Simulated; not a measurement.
**Which isomer of C2H8Ge gives these data?**

These gas-phase data were calculated for one isomer of C2H8Ge at B3LYP-D3(BJ)/def2-SVP (harmonic, unscaled wavenumbers; equilibrium rotational constants with average atomic masses):

```
rotational constants            : 22.27, 3.507, 3.279 GHz
all wavenumbers above 1500 cm⁻¹ : 3108, 3095, 3086, 3042, 3021, 2121, 2117, 2115
dipole moment                   : 0.82 D (PBE0/def2-TZVPD)
```

Candidates:

(1) `C[CH2][GeH3]`, a singlet
(2) `[CH3][GeH2][CH3]`, a singlet

Question: Which structure fits?

Answer: Candidate (1). 3 modes lie between 1900 and 2250 cm⁻¹, one for each Ge–H bond, while (2) has 2.

The same quantities for all candidates:

```tsv
	rotational constants (GHz)	wavenumbers above 1500 cm⁻¹	dipole (D)	E above the lowest, B3LYP-D3(BJ)/def2-SVP (kcal/mol)
(1)	22.27, 3.507, 3.279	3108, 3095, 3086, 3042, 3021, 2121, 2117, 2115	0.82	7.1
(2)	12.35, 5.457, 4.185	3139, 3139, 3135, 3134, 3039, 3039, 2103, 2102	0.67	0.0
```

Programs: an electronic-structure code.

Cost: 6 timed runs behind this (inputs of 11 atoms) needed 5.1 to 93 s of wall time each (median 10 s), on 2 threads of AMD EPYC 7R43 (Zen 3). The hosts were shared, so the times are rough. The program was a development build.
